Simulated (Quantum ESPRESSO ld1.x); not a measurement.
Input file for ld1.x (Quantum ESPRESSO 7.5):

```
 &input
    zed=92.0,
    iswitch=1,
    rel=2,
    dft='PBESOL',
    config='[Rn] 5f4 7s0 6d0',
    cau_fact=274.072,
    rel_dist='average',
    verbosity='high',
    lsmall=.true.,
    prefix='ld1',
    max_out_wfc=37,
    file_charge='ld1.rho',
 /
```

Command: `OMP_NUM_THREADS=1 ld1.x < ld1.in > ld1.out`

Output:

```
     Program LD1 v.7.5 starts

     --------------------------- All-electron run ----------------------------

     dirac relativistic calculation

     atomic number is 92.00
     dft =PBESOL   lsd =0 sic =0 latt =0  beta=0.20 tr2=1.0E-14
     Exchange-correlation= PBESOL
                           (   1   4  10   8   0   0   0)
     mesh =2141 r(mesh) =  99.30654 a.u. xmin = -8.00 dx = 0.00800
     1 Ry =  13.60569312 eV, c = 274.07200000

     n l j   nl                  e(Ry)          e(Ha)          e(eV)
     Spin orbit split results
     1 0 0.5 1S 1( 2.00)   -7609.016561961   -3804.508280980-103525.9443098
     2 0 0.5 2S 1( 2.00)   -1341.318654510    -670.659327255 -18249.5699934
     2 1 0.5 2P 1( 2.00)   -1296.937382976    -648.468691488 -17645.7320325
     2 1 1.5 2P 1( 4.00)   -1242.621179157    -621.310589579 -16906.7224317
     3 0 0.5 3S 1( 2.00)    -338.448705413    -169.224352707  -4604.8292237
     3 1 0.5 3P 1( 2.00)    -317.048641210    -158.524320605  -4313.6665174
     3 1 1.5 3P 1( 4.00)    -304.722285962    -152.361142981  -4145.9579105
     4 0 0.5 4S 1( 2.00)     -85.758470800     -42.879235400  -1166.8034364
     4 1 0.5 4P 1( 2.00)     -75.935779717     -37.967889858  -1033.1589159
     4 1 1.5 4P 1( 4.00)     -72.755277986     -36.377638993   -989.8859854
     3 2 1.5 3D 1( 4.00)    -266.015873282    -133.007936641  -3619.3303377
     3 2 2.5 3D 1( 6.00)    -262.805827116    -131.402913558  -3575.6554347
     5 0 0.5 5S 1( 2.00)     -19.156704013      -9.578352007   -260.6402361
     5 1 0.5 5P 1( 2.00)     -15.365984614      -7.682992307   -209.0648712
     5 1 1.5 5P 1( 4.00)     -14.614209329      -7.307104665   -198.8364474
     4 2 1.5 4D 1( 4.00)     -55.020529534     -27.510264767   -748.5924403
     4 2 2.5 4D 1( 6.00)     -54.266900921     -27.133450461   -738.3388007
     6 0 0.5 6S 1( 2.00)      -3.494533697      -1.747266849    -47.5455531
     5 2 1.5 5D 1( 4.00)      -8.248639645      -4.124319823   -112.2284597
     5 2 2.5 5D 1( 6.00)      -8.103309803      -4.051654902   -110.2511465
     4 3 2.5 4F 1( 6.00)     -30.010109282     -15.005054641   -408.3083375
     4 3 3.5 4F 1( 8.00)     -29.797751633     -14.898875817   -405.4190645
     6 1 0.5 6P 1( 2.00)      -2.458276141      -1.229138070    -33.4465508
     6 1 1.5 6P 1( 4.00)      -2.343080790      -1.171540395    -31.8792382
     5 3 2.5 5F 1( 1.71)      -1.239353980      -0.619676990    -16.8622699
     5 3 3.5 5F 1( 2.29)      -1.221867908      -0.610933954    -16.6243598
     7 0 0.5 7S 1( 0.00)      -0.901713620      -0.450856810    -12.2684388
     6 2 1.5 6D 1( 0.00)      -0.990488262      -0.495244131    -13.4762793
     6 2 2.5 6D 1( 0.00)      -0.978699469      -0.489349735    -13.3158846
     Averaged results
     1 0     1S 1( 2.00)   -7609.016561961   -3804.508280980-103525.9443098
     2 0     2S 1( 2.00)   -1341.318654510    -670.659327255 -18249.5699934
     2 1     2P 1( 6.00)   -1260.726580430    -630.363290215 -17153.0589653
     3 0     3S 1( 2.00)    -338.448705413    -169.224352707  -4604.8292237
     3 1     3P 1( 6.00)    -308.831071045    -154.415535522  -4201.8607795
     4 0     4S 1( 2.00)     -85.758470800     -42.879235400  -1166.8034364
     4 1     4P 1( 6.00)     -73.815445229     -36.907722615  -1004.3102955
     3 2     3D 1(10.00)    -264.089845583    -132.044922791  -3593.1253959
     5 0     5S 1( 2.00)     -19.156704013      -9.578352007   -260.6402361
     5 1     5P 1( 6.00)     -14.864801091      -7.432400545   -202.2459220
     4 2     4D 1(10.00)     -54.568352366     -27.284176183   -742.4402565
     6 0     6S 1( 2.00)      -3.494533697      -1.747266849    -47.5455531
     5 2     5D 1(10.00)      -8.161441740      -4.080720870   -111.0420718
     4 3     4F 1(14.00)     -29.888762054     -14.944381027   -406.6573243
     6 1     6P 1( 6.00)      -2.381479240      -1.190739620    -32.4016757
     5 3     5F 1( 4.00)      -1.229361939      -0.614680969    -16.7263213
     7 0     7S 1( 0.00)      -0.901713620      -0.450856810    -12.2684388
     6 2     6D 1( 0.00)      -0.983414986      -0.491707493    -13.3800425

     final scf error:  3.7E-15 reached in  28 iterations

     Etot =  -52312.258929 Ry,  -26156.129465 Ha, -711744.541562 eV

     Ekin =   54385.534200 Ry,   27192.767100 Ha,  739952.888662 eV
     Encl = -125963.964171 Ry,  -62981.982085 Ha,-1713827.041062 eV
     Eh   =   20142.262795 Ry,   10071.131398 Ha,  274049.446396 eV
     Exc  =    -876.091754 Ry,    -438.045877 Ha,  -11919.835558 eV

     normalization and overlap integrals

     s(1S/1S) =  1.000000  <r> =   0.0158  <r2> =    0.0003  r(max) =   0.0103
     LC norm =  0.97135726 + SC norm =  0.02864274 =  1.00000000
     s(1S/2S) =  0.000000
     s(1S/3S) = -0.000000
     s(1S/4S) =  0.000000
     s(1S/5S) =  0.000000
     s(1S/6S) =  0.000000
     s(1S/7S) =  0.000000
     s(2S/2S) =  1.000000  <r> =   0.0660  <r2> =    0.0051  r(max) =   0.0565
     LC norm =  0.99349545 + SC norm =  0.00650455 =  1.00000000
     s(2S/3S) =  0.000000
     s(2S/4S) =  0.000000
     s(2S/5S) =  0.000000
     s(2S/6S) =  0.000000
     s(2S/7S) =  0.000000
     s(2P/2P) =  1.000000  <r> =   0.0552  <r2> =    0.0037  r(max) =   0.0434
     LC norm =  0.99346367 + SC norm =  0.00653633 =  1.00000000
     s(2P/3P) =  0.000000
     s(2P/4P) =  0.000000
     s(2P/5P) =  0.000000
     s(2P/6P) =  0.000000
     s(2P/2P) =  1.000000  <r> =   0.0575  <r2> =    0.0040  r(max) =   0.0451
     LC norm =  0.99368934 + SC norm =  0.00631066 =  1.00000000
     s(2P/3P) =  0.000000
     s(2P/4P) =  0.000000
     s(2P/5P) =  0.000000
     s(2P/6P) =  0.000000
     s(3S/3S) =  1.000000  <r> =   0.1658  <r2> =    0.0314  r(max) =   0.1548
     LC norm =  0.99774642 + SC norm =  0.00225358 =  1.00000000
     s(3S/4S) =  0.000000
     s(3S/5S) =  0.000000
     s(3S/6S) =  0.000000
     s(3S/7S) =  0.000000
     s(3P/3P) =  1.000000  <r> =   0.1569  <r2> =    0.0285  r(max) =   0.1440
     LC norm =  0.99775633 + SC norm =  0.00224367 =  1.00000000
     s(3P/4P) =  0.000000
     s(3P/5P) =  0.000000
     s(3P/6P) =  0.000000
     s(3P/3P) =  1.000000  <r> =   0.1610  <r2> =    0.0300  r(max) =   0.1487
     LC norm =  0.99782250 + SC norm =  0.00217750 =  1.00000000
     s(3P/4P) =  0.000000
     s(3P/5P) =  0.000000
     s(3P/6P) =  0.000000
     s(4S/4S) =  1.000000  <r> =   0.3554  <r2> =    0.1422  r(max) =   0.3390
     LC norm =  0.99919269 + SC norm =  0.00080731 =  1.00000000
     s(4S/5S) =  0.000000
     s(4S/6S) =  0.000000
     s(4S/7S) =  0.000000
     s(4P/4P) =  1.000000  <r> =   0.3546  <r2> =    0.1425  r(max) =   0.3363
     LC norm =  0.99921612 + SC norm =  0.00078388 =  1.00000000
     s(4P/5P) =  0.000000
     s(4P/6P) =  0.000000
     s(4P/4P) =  1.000000  <r> =   0.3626  <r2> =    0.1490  r(max) =   0.3417
     LC norm =  0.99924160 + SC norm =  0.00075840 =  1.00000000
     s(4P/5P) =  0.000000
     s(4P/6P) =  0.000000
     s(3D/3D) =  1.000000  <r> =   0.1393  <r2> =    0.0226  r(max) =   0.1151
     LC norm =  0.99784233 + SC norm =  0.00215767 =  1.00000000
     s(3D/4D) =  0.000000
     s(3D/5D) =  0.000000
     s(3D/6D) =  0.000000
     s(3D/3D) =  1.000000  <r> =   0.1407  <r2> =    0.0230  r(max) =   0.1160
     LC norm =  0.99786313 + SC norm =  0.00213687 =  1.00000000
     s(3D/4D) =  0.000000
     s(3D/5D) = -0.000000
     s(3D/6D) =  0.000000
     s(5S/5S) =  1.000000  <r> =   0.7369  <r2> =    0.6064  r(max) =   0.6964
     LC norm =  0.99974313 + SC norm =  0.00025687 =  1.00000000
     s(5S/6S) =  0.000000
     s(5S/7S) =  0.000000
     s(5P/5P) =  1.000000  <r> =   0.7687  <r2> =    0.6628  r(max) =   0.7191
     LC norm =  0.99976451 + SC norm =  0.00023549 =  1.00000000
     s(5P/6P) =  0.000000
     s(5P/5P) =  1.000000  <r> =   0.7863  <r2> =    0.6934  r(max) =   0.7365
     LC norm =  0.99977330 + SC norm =  0.00022670 =  1.00000000
     s(5P/6P) =  0.000000
     s(4D/4D) =  1.000000  <r> =   0.3590  <r2> =    0.1481  r(max) =   0.3309
     LC norm =  0.99929024 + SC norm =  0.00070976 =  1.00000000
     s(4D/5D) =  0.000000
     s(4D/6D) =  0.000000
     s(4D/4D) =  1.000000  <r> =   0.3617  <r2> =    0.1503  r(max) =   0.3336
     LC norm =  0.99929795 + SC norm =  0.00070205 =  1.00000000
     s(4D/5D) = -0.000000
     s(4D/6D) = -0.000000
     s(6S/6S) =  1.000000  <r> =   1.6602  <r2> =    3.0765  r(max) =   1.5132
     LC norm =  0.99994255 + SC norm =  0.00005745 =  1.00000000
     s(6S/7S) =  0.000000
     s(5D/5D) =  1.000000  <r> =   0.8795  <r2> =    0.8781  r(max) =   0.7915
     LC norm =  0.99981956 + SC norm =  0.00018044 =  1.00000000
     s(5D/6D) =  0.000000
     s(5D/5D) =  1.000000  <r> =   0.8863  <r2> =    0.8919  r(max) =   0.7979
     LC norm =  0.99982200 + SC norm =  0.00017800 =  1.00000000
     s(5D/6D) = -0.000000
     s(4F/4F) =  1.000000  <r> =   0.3494  <r2> =    0.1426  r(max) =   0.2820
     LC norm =  0.99937947 + SC norm =  0.00062053 =  1.00000000
     s(4F/5F) =  0.000000
     s(4F/4F) =  1.000000  <r> =   0.3507  <r2> =    0.1436  r(max) =   0.2843
     LC norm =  0.99938282 + SC norm =  0.00061718 =  1.00000000
     s(4F/5F) = -0.000000
     s(6P/6P) =  1.000000  <r> =   1.8689  <r2> =    3.9204  r(max) =   1.6656
     LC norm =  0.99995519 + SC norm =  0.00004481 =  1.00000000
     s(6P/6P) =  1.000000  <r> =   1.9207  <r2> =    4.1409  r(max) =   1.7061
     LC norm =  0.99995759 + SC norm =  0.00004241 =  1.00000000
     s(5F/5F) =  1.000000  <r> =   1.3893  <r2> =    2.3726  r(max) =   1.0225
     LC norm =  0.99991972 + SC norm =  0.00008028 =  1.00000000
     s(5F/5F) =  1.000000  <r> =   1.3991  <r2> =    2.4083  r(max) =   1.0307
     LC norm =  0.99992068 + SC norm =  0.00007932 =  1.00000000
     s(7S/7S) =  1.000000  <r> =   3.9542  <r2> =   17.3822  r(max) =   3.6190
     LC norm =  0.99998915 + SC norm =  0.00001085 =  1.00000000
     s(6D/6D) =  1.000000  <r> =   2.7593  <r2> =    8.7146  r(max) =   2.2938
     LC norm =  0.99998026 + SC norm =  0.00001974 =  1.00000000
     s(6D/6D) =  1.000000  <r> =   2.7856  <r2> =    8.8802  r(max) =   2.3122
     LC norm =  0.99998064 + SC norm =  0.00001936 =  1.00000000

     LC charge = 89.82593141 + SC charge =  0.17406859 = 90.00000000

     ------------------------ End of All-electron run ------------------------
```

Run on one thread of a shared host, so times are rough (Intel(R) Xeon(R) Processor @ 2.60GHz): 0.7 s of CPU time, 2.6 s wall, 28 iterations on 2141 mesh points.
